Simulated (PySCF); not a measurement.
**Electron correlation in At⁺ (astatine, charge +1)**

[Xe] 4f14 5d10 6s2 6p3 7s1, high-spin 5S determinant (an excited configuration). Computed with PySCF 2.14 in aug-cc-pVTZ-PP with ECP60MDF, with scalar relativity through the core potential. Frozen: 5s2 5p6 5d10; 6 electrons correlated.

| level | correlation energy (mhartree) |
| --- | --- |
| CCSD | -76.57 |
| (T) | -2.28 |
| CCSD(T) | -78.85 |

Diagnostics: T1 = 0.0093, D1 = 0.0310, largest double amplitude 0.030.

Spin-orbit coupling is strong in this species (close to jj coupling), so the high-spin LS determinant is a model state, not a physical level. The outer electron is Rydberg-like, and this basis confines it to a smaller radius and binds it less than a complete one would.

Cost of the coupled-cluster step: of the order of 1.6 core-seconds, for 6 correlated electrons.

Spin-orbit coupling is strong in this species, so the high-spin LS determinant is a model state.
